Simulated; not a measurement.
Values are calculated unless marked as measured or tabulated.
Ac61+, configuration [Ar] 3d10. Code: a radial shooting solver on a logarithmic mesh with Libxc functionals. Model: scalar-relativistic Kohn-Sham, BLYP, spin-unpolarised, spherical densities, finite nucleus; Fermi nuclear charge, rms radius 5.6697 fm.

Unscreened Slater integrals over Kohn-Sham orbitals (cm^-1). Empty in this configuration: 4s.

F0(3d,3d): 1425000
F2(3d,3d): 732330
F4(3d,3d): 472690
F0(3d,3p): 1331600
F2(3d,3p): 640240
G1(3d,3p): 693100
G3(3d,3p): 460880
F0(3d,3s): 1342800
G2(3d,3s): 559830
F0(3d,2p): 1813400
F2(3d,2p): 534680
G1(3d,2p): 497200
G3(3d,2p): 285760
F0(3d,4s): 820210
G2(3d,4s): 81369
F0(3p,3p): 1278200
F2(3p,3p): 637900
F0(3p,3s): 1285300
G1(3p,3s): 839930
F0(3p,2p): 1701300
F2(3p,2p): 425330
G0(3p,2p): 171770
G2(3p,2p): 188490
F0(3p,4s): 805380
G1(3p,4s): 84519
F0(3s,3s): 1295200
F0(3s,2p): 1695400
G1(3s,2p): 174040
F0(3s,4s): 807450
G0(3s,4s): 64739
F0(2p,2p): 3611000
F2(2p,2p): 1696200
F0(2p,4s): 928040
G1(2p,4s): 50495
F0(4s,4s): 656980

Time and hardware: the run behind this took 0.1 s of wall time on one thread (processor not recorded).
